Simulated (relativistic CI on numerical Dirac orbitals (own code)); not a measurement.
**Fr⁵⁷⁺: sensitivity of the levels to the model**

Base calculation: Dirac-Coulomb-Breit CI, orbitals from a KLI potential per configuration, a model potential for QED, unscaled Slater integrals.

Configurations in the expansion (outside the closed core [Ar]): 3d10.4s2, 3d10.4s.4p, 3d10.4p2, 3d10.4s.4d, 3d10.4s.4f, 3d10.4d2, 3d10.4p.4d, 3d10.4f2, 3d10.4p.4f, 3d10.4d.4f, 3d10.4s.5s, 3d10.4s.5p, 3d10.4s.5d, 3d10.4s.5f, 3d10.4s.5g, 3d10.4s.6s, 3d10.4s.6p, 3d10.4s.6d, 3d10.4s.6f, 3d9.4s2.4p, 3d10.4s.7s, 3d9.4s2.4d, 3d9.4s2.4f, 3d9.4s2.5s, 3d9.4s2.5p, 3d9.4s2.5d. Double excitations out of closed p, d and f shells are left out; levels of such configurations are missing from the list, as are those of other unlisted configurations, and high levels can miss mixing partners. These lack a partner that the ground configuration has and come out too high: 3d9.4s2.4p, 3d9.4s2.4d, 3d9.4s2.4f, 3d9.4s2.5s, 3d9.4s2.5p.

Variants: (1) P86 correlation estimate; (2) Breit term removed; (3) configuration mixing switched off. Shifts of the energy above 3d10.4s2 1S_0, in eV, for the lowest level and the first level of each name with at least 55 % of one term (blank where a level changes its place among those of its configuration and J or its character, or is not in the variant):

```
           Level     Base    Δ(1)    Δ(2)    Δ(3)
   3d10.4s2 1S_0    0.000   0.000   0.000   0.000
3d10.4s.4p 3P°_0  117.184  +0.081  -2.298  -2.006
3d10.4s.4p 3P°_1  127.033  +0.081  -2.207  -1.353
   3d10.4p2 3P_0  267.609  +0.154  -4.501  -2.527
3d10.4s.4p 3P°_2  354.024  +0.081  +0.118  -1.961
3d10.4s.4p 1P°_1  375.785  +0.082  +0.081  -0.156
   3d10.4p2 3P_1  495.815  +0.155  -2.110  -1.917
   3d10.4p2 1D_2  497.448  +0.157  -1.884  +2.362
 3d10.4s.4d 3D_1  559.613  +0.203  +0.883  -1.977
 3d10.4s.4d 3D_2  565.546  +0.202  +0.927  -2.937
 3d10.4s.4d 3D_3  608.636  +0.203  +1.924  -1.886
 3d10.4s.4d 1D_2  619.355  +0.202  +1.750  -2.346
3d10.4p.4d 3F°_2  682.880  +0.280  -1.226  -1.843
   3d10.4p2 3P_2  736.776  +0.156  +0.329  -3.158
   3d10.4p2 1S_0  747.264  +0.155  +0.203  -1.064
3d10.4s.4f 3F°_2  822.168  +0.819  +2.402  -2.516
3d10.4s.4f 3F°_3  822.643  +0.815  +2.495  -0.720
3d10.4s.4f 3F°_4  835.335  +0.820  +3.148  -1.710
3d10.4s.4f 1F°_3  841.132  +0.805  +2.981  -2.216
3d10.4p.4d 3P°_0  933.323  +0.279  +0.969  -1.961
3d10.4p.4d 3P°_1  934.995  +0.279  +1.100  -1.928
 3d10.4p.4f 3G_3  951.737  +0.907  +0.349  -2.191
```

At this charge energies of transitions that change n are usually good to better than 1 %, and those within a shell (Δn = 0) to a few per cent.

Ionisation energy from the two ground configurations alone: base 3827.89 eV; P86 correlation estimate 3828.66 eV; Breit term removed 3831.65 eV. The NIST ASD value (theoretical) is 3828 eV.

LS names give the leading component of a level, which can be under half, so a name can repeat, a term be missing and a line seem to break the LS rules.

Cost: 4 timed runs behind this took 1.1 to 2 s of wall time each, on one thread of Intel Xeon Platinum 8375C (Ice Lake). The hosts were shared, so the times are rough.
